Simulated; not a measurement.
Ligand exchange: Sc(CH3)2(NH2) + C5H10O → Sc(CH3)2(OH) + C5H11N

Species: Sc(CH3)2(NH2), singlet; C5H10O (cyclopentanol) `OC1CCCC1`, singlet; Sc(CH3)2(OH), singlet; C5H11N (cyclopentylamine) `NC1CCCC1`, singlet. The partners trade NH2 for OH: Sc–NH2 and C–OH bonds give way to Sc–OH and C–NH2.

Shapes, held fixed at every level: PBE0-D4/def2-TZVP. Flexible molecules stand in one conformer, not always the lowest. Programs: an electronic-structure code. Electronic energies: no zero-point or thermal term.

Estimate ΔE of this reaction.

The highest level, CCSD(T)/def2-TZVPP, gives ΔE = -83.9 kJ/mol; the levels span -89.1 to -76.1. The column of differences is taken from that level and isn't an error. No measured value is set beside it here. Outer-core shells of Sc are correlated in most correlated rows, in sets that cover them unevenly.

```csv
level,kind,ΔE (kJ/mol),less CCSD(T)/def2-TZVPP
HF/def2-TZVPP,Hartree–Fock,-86.6,-2.7
SPW92/def2-TZVPP,LDA,-76.1,+7.8
r2SCAN-D4/def2-TZVPP,meta-GGA,-76.2,+7.7
r2SCAN0-D4/def2-TZVPP,global hybrid,-80.3,+3.6
wB97M-V/def2-TZVPP,range-separated hybrid,-81.4,+2.5
B2PLYP/def2-TZVPP,double hybrid,-82.9,+1.0
MP2/def2-TZVPP,perturbation theory,-89.1,-5.2
CCSD(T)/def2-TZVPP,coupled cluster or CI,-83.9,0.0
```

Time and hardware: 25 timed runs behind this (inputs of 11 to 17 atoms) took 1.2 s to 4.2 min of wall time each (median 6 s), on 2 to 4 threads of various AMD EPYC and Arm Neoverse processors, plus one NVIDIA H100 GPU for 13 of the runs. The hosts and some GPUs were shared, and the program was a development build.
